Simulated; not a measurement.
Values are calculated unless marked as measured or tabulated.
All-electron atom: the copper ion Cu3+ in [Ar] 3d8 (the NIST ground configuration). Level of theory: scalar-relativistic Kohn-Sham, exchange-only PBE, spin-polarised, spherical densities, finite nucleus; open shells are filled with parallel spins first; Fermi nuclear charge, rms radius 3.8823 fm (a radial shooting solver on a logarithmic mesh with Libxc functionals).

Local quantities along the radius. ELF = 1/(1 + alpha^2) is the electron localisation function; alpha = (tau - tau_W)/tau_unif compares the Pauli kinetic energy density with that of the uniform gas (summed over spins); r v_xc is r times the local exchange-correlation potential of spin up (hartree bohr); s = |grad rho|/(2 (3 pi^2)^(1/3) rho^(4/3)) is the reduced gradient; 4 pi r^2 rho is in e/bohr. tau is taken from the large components.

r (bohr)    ELF    alpha   r v_xc       s  4 pi r^2 rho
0.003556  1.000  0.01844  -0.1249  0.4623         2.413
0.004521  1.000  0.01962  -0.1456  0.4544         3.647
0.005747  1.000  0.02141  -0.1708  0.4521         5.429
0.007306  0.999  0.02407  -0.2013  0.4553         7.929
0.009287  0.999  0.02809  -0.2371  0.4643         11.30
0.01171   0.999  0.03406  -0.2769  0.4795         15.46
0.01489   0.998  0.04394  -0.3227  0.5029         20.57
0.01893   0.996  0.06081  -0.3715  0.5363         26.08
0.02406   0.992  0.09173  -0.4204  0.5818         31.13
0.03059   0.977   0.1532  -0.4647  0.6413         34.53
0.03889   0.925   0.2854  -0.4992  0.7111         35.21
0.04943   0.750   0.5772  -0.5206  0.7681         33.03
0.06284   0.444    1.119  -0.5313  0.7424         29.61
0.07989   0.287    1.577  -0.5431  0.5567         28.05
0.1016    0.377    1.286  -0.6134  0.3416         30.83
0.1291    0.633   0.7619  -0.7369  0.2990         36.73
0.1641    0.793   0.5111  -0.8329  0.3962         40.26
0.2086    0.788   0.5184  -0.8623  0.5606         36.20
0.2652    0.530   0.9412  -0.8205  0.7201         26.18
0.3372    0.214    1.919  -0.7597  0.5906         18.47
0.4286    0.325    1.440  -0.8610  0.2432         18.50
0.5406    0.661   0.7162   -1.035  0.2572         21.83
0.6872    0.776   0.5372   -1.103  0.4275         21.11
0.8736    0.726   0.6148   -1.050  0.6488         14.98
1.111     0.529   0.9444  -0.9039  0.9512         7.909
1.412     0.245    1.755  -0.7184   1.404         3.235
1.795     0.073    3.572  -0.5627   2.163         1.059
2.282     0.016    7.895  -0.4755   3.714        0.2686
2.9       0.002    21.63  -0.3649   7.627       0.04630

On this mesh the ELF has minima near r = 0.080, 0.34 bohr, which separate the shells, and maxima near 0.19 (0.81), 0.69 (0.78).

Time and hardware: the calculation behind this took 0.13 s of wall time on one thread (processor not recorded).
